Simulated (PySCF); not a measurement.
# Distorted geometries of [Ta(NCO)4]+

[Ta(NCO)4]+ (singlet). PySCF 2.14.0, RKS BP86, Ta def2-SVP with ECP60, N def2-SVP, C def2-SVP, O def2-SVP; non-relativistic Hamiltonian with scalar-relativistic core potentials where named; density fitting; no spin-orbit coupling. Relaxed geometry:

```xyz
13

Ta    0.0000    0.0000    0.0000
N     1.1146    1.1146    1.1146
C     1.8288    1.8288    1.8288
O     2.5012    2.5012    2.5012
N    -1.1146   -1.1146    1.1146
C    -1.8288   -1.8288    1.8288
O    -2.5012   -2.5012    2.5012
N     1.1146   -1.1146   -1.1146
C     1.8288   -1.8288   -1.8288
O     2.5012   -2.5012   -2.5012
N    -1.1146    1.1146   -1.1146
C    -1.8288    1.8288   -1.8288
O    -2.5012    2.5012   -2.5012
```

Order these distorted geometries by energy above the relaxed one, lowest first.
A.
```xyz
13

Ta    0.0164    0.0134    0.0141
N     1.1229    1.1514    1.1329
C     1.7711    1.7987    1.8267
O     2.6171    2.4783    2.5144
N    -1.1478   -1.1623    1.1690
C    -1.8564   -1.8248    1.8203
O    -2.4406   -2.5489    2.5629
N     1.0755   -1.1439   -1.2019
C     1.6639   -1.7253   -1.7884
O     2.4856   -2.4755   -2.4811
N    -1.0846    1.1879   -1.1549
C    -1.7949    1.8264   -1.8065
O    -2.4282    2.4247   -2.6075
```
B.
```xyz
13

Ta    0.1715    0.0581    0.2305
N     1.0009    1.1829    1.1250
C     1.8038    1.7156    1.7732
O     2.5378    2.4511    2.4047
N    -1.0727   -0.9701    0.9507
C    -1.8142   -1.7946    1.6919
O    -2.4859   -2.6662    2.5602
N     1.1292   -1.0854   -1.1498
C     1.8310   -1.7427   -1.7570
O     2.3968   -2.4593   -2.3964
N    -1.1917    1.0631   -1.1521
C    -1.7360    1.7280   -1.8436
O    -2.5705    2.5194   -2.4373
```
C.
```xyz
13

Ta    0.2053    0.0401    0.1239
N     1.0678    1.1321    1.0894
C     1.7706    1.8080    2.0070
O     2.5118    2.5939    2.3793
N    -0.9930   -0.7752    1.0836
C    -2.0209   -1.9299    1.4600
O    -2.3765   -2.4587    2.4075
N     0.7256   -1.2638   -1.0964
C     2.0210   -1.6867   -1.9943
O     2.4381   -2.6342   -2.3507
N    -1.1301    1.0550   -0.9866
C    -1.8411    1.8656   -1.5888
O    -2.3785    2.2539   -2.5340
```

A (5.63 eV), B (8.29 eV), C (10.17 eV).

Which forces (eV/Å) act in the one that lies 8.29 eV up?


```
Ta   -5.77  -6.02 -16.89
N     2.18   5.02   4.04
C     8.49   8.51   7.46
O    -2.56  -3.35  -2.34
N    -7.58  -7.63   7.05
C    -2.19  -3.54   4.19
O     5.39   7.19  -7.31
N    -6.82   7.82   8.02
C     2.44  -2.44  -2.29
O     4.22  -4.48  -4.15
N    10.11 -10.09  11.00
C   -12.57  13.10 -11.22
O     4.65  -4.08   2.45
```
Forces carry noise of the integration grid, about 0.01 to 0.03 eV/Å.

No other spin state of this charge was computed.

Time and hardware: 3 timed runs behind this (inputs of 13 atoms) needed 10 to 37 s of wall time each, on 4 threads of Arm Neoverse V2. The hosts were shared with other jobs.
